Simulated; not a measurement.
Reaction (atomization): `C=C(F)[SiH2]S` → 2 C• + F• + 5 H• + S• + Si•

Gas-phase electronic energies from the program, PBE0-D4/def2-TZVP geometries. CBS: MP2 limit from def2 TZ/QZ plus the TZ coupled-cluster correction, frozen cores. This one scheme is used for every species, atoms too. For atomizations the MP2-based limit and the directly extrapolated one differ by several kJ/mol either way, and by 10 to 25 for some Ge, Se and Sn compounds, so smaller differences from it don't rank the levels. Functionals use def2-TZVPP. B3LYP here is the variant with VWN-RPA as its local correlation; programs differ in this. Open shells (•) are unrestricted, without spin–orbit coupling. Spin–orbit coupling would lower the free atoms: a little for C, F, S, Si. One conformer a species, not always the lowest.

`C=C(F)[SiH2]S`:

```xyz
10

C     0.211    1.671    0.849
C    -0.274    0.463    0.612
F    -0.993   -0.163    1.574
Si   -0.085   -0.532   -0.965
S     0.990   -2.346   -0.646
H     0.046    2.176    1.795
H     0.790    2.174    0.087
H    -1.436   -0.818   -1.507
H     0.724    0.267   -1.915
H     0.026   -2.893    0.116
```

| level | ΔE (eV) |
| --- | --- |
| B3LYP-D4 | 37.47 |
| BHLYP-D4 | 36.34 |
| PBE-QIDH | 37.24 |
| PBE | 38.11 |
| PBE0 | 37.40 |
| r2SCAN0 | 36.96 |
| CAM-B3LYP | 37.39 |
| CCSD(T)/def2-TZVPP | 36.46 |

(1) What does CCSD(T)/CBS give? (Estimate.)

Largest T1 diagnostic among the species: 0.012.

Answers

(1) Computed: +37.51 eV. The listed levels differ from it by -0.04, -1.17, -0.27, 0.60, -0.11, -0.55, -0.12, -1.05 eV.

From r2SCAN to r2SCAN0 (25 % exact exchange), in def2-TZVPP and without D4, ΔE moves by −0.68 eV: exact exchange takes away binding that semilocal exchange gives to molecules. At CCSD(T), def2-SVP lies −2.32 eV from the extrapolated value and def2-TZVPP −1.05 eV: correlation converges slowly with the basis, and small sets miss more of it in the bonded molecule than in its fragments. Leaving LDA and LC-ωPBE aside and taking each functional with its dispersion term where it has one, the values, not all of them listed here, spread over 2.00 eV, from BHLYP-D4 to PBE-D4. LDA lies +5.04 eV from PBE without D4, its usual overbinding.

Wall times of runs on species here (10 atoms): PBE-D4/def2-TZVPP single point, 0.95 s; PBE0-D4/def2-TZVPP single point, 1.1 s; BHLYP-D4/def2-TZVPP single point, 1.1 s; B3LYP-D4/def2-TZVPP single point, 1.7 s; PBE0-D4/def2-TZVP relaxation, 11 s; PBE0-D4/def2-TZVP vibrational analysis, 54 s. They ran on 4 threads of AMD EPYC 9R45. The hosts were shared, and the program was a development build.
